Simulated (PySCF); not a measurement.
C₃H₁₁FSi₂, SMILES CC(C)[SiH2][SiH2]F.

Geometry: B3LYP-D3(BJ)/def2-SVP. The structure was generated by enumeration, and PubChem lists no compound with its InChIKey, so it may never have been made. The values are those of a single conformer.

Two levels are set side by side: PBE/def2-TZVP (PySCF) and M06-2X/def2-TZVP (PySCF). Same geometry, gas phase. Differences are taken from unrounded values.

```tsv
quantity	PBE
orbital gap (eV)	5.14
highest occupied level (eV)	-6.67
lowest empty level (eV)	-1.53
dipole moment (D)	1.32
```

Problem. These are the PBE values. What does M06-2X give? (Estimate from the structure and the level; the computed values follow.)

Solution. 
```json
[
 {"quantity": "orbital gap (eV)", "M06-2X": "9.04", "PBE minus M06-2X": "-3.90"},
 {"quantity": "highest occupied level (eV)", "M06-2X": "-8.91", "PBE minus M06-2X": "2.24"},
 {"quantity": "lowest empty level (eV)", "M06-2X": "0.13", "PBE minus M06-2X": "-1.66"},
 {"quantity": "dipole moment (D)", "M06-2X": "1.45", "PBE minus M06-2X": "-0.13"}
]
```

PBE's occupied levels lie high since its potential decays too fast outside the molecule; exact exchange lowers them and widens the gap. Differences between two approximate levels are no errors against the true value.

Rough cost on one machine, each run with all the roots and properties that it gave: M06-2X against PBE within a factor of 2.
